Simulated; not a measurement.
Reactions of C$_{2}$H$_{4}$BNO, SMILES `BCOC#N`.

Computed with an electronic-structure code on PBE0-D4/def2-TZVP structures; ΔE is electronic, products minus reactants. CCSD(T)/CBS is the MP2 limit (def2-TZVPP, def2-QZVPP) plus CCSD(T) − MP2 in def2-TZVPP, frozen cores. This one scheme is used for every species, atoms too. DFT in def2-TZVPP. Open shells (•) are unrestricted, without spin–orbit coupling. Spin–orbit coupling would lower the free atoms: a little for B, C, O. For Ge, Se outer-core shells are correlated without core-valence functions, so the limit isn't a true one: a few kJ/mol of doubt a bond, and 10 to 20 or more in all where bonds break to atoms. Scalar relativity is left out up to krypton. One conformer a species, not always the lowest. Close contacts that the SMILES don't draw, and that count in the energies: O···B 1.68 Å in `BCO`.

```csv
reaction,PBE-D4 (kJ/mol),CCSD(T)/CBS(def2) (kJ/mol)
`BCOC#N` + `OBO` → `N#COBO` + `BCO`,23,30
`BCOC#N` + `O=C[SeH]` → `B[Se]C=O` + `COC#N`,-89,-93
`BCOC#N` + `C[SiH](S)Cl` → `BS[SiH](C)Cl` + `COC#N`,-93,-90
`BCOC#N` + `F[SiH2][O][GeH3]` → `[BH2][GeH2][O][SiH2]F` + `COC#N`,19,15
`BCOC#N` + `CC(C)C#N` → `CC(C)(C#N)C#N` + `BCO`,-28,-38
`BCOC#N` + H₂ → `BC` + `N#CO`,-97,-102
`BCOC#N` → B• + 2 C• + 4 H• + N• + O•,3765,3603
`BCOC#N` + H–F → `N#COCF` + BH₃,79,82
`BCOC#N` + `C#C[SiH2]O` → `BO[SiH2]C#C` + `COC#N`,-127,-133
`BCOC#N` + `[CH3][AlH2]` → `B[CH2][AlH][CH3]` + `N#CO`,-128,-126
```

Largest T1 diagnostic: 0.016, for `B[Se]C=O`.

Wall-clock times of runs on species here (2 to 13 atoms): PBE-D4/def2-TZVPP single point (23 runs), 0.1 to 4.5 s each on 2 to 4 threads, plus one NVIDIA H100 GPU for one of the runs; PBE0-D4/def2-TZVP vibrational analysis (20 runs), 0.15 s to 2.5 min each on 2 to 4 threads, plus one NVIDIA H100 GPU for one of the runs. They ran on various AMD EPYC, Arm Neoverse and Intel Xeon processors (where recorded). Some hosts and some GPUs were shared with other jobs. The program was a development build.
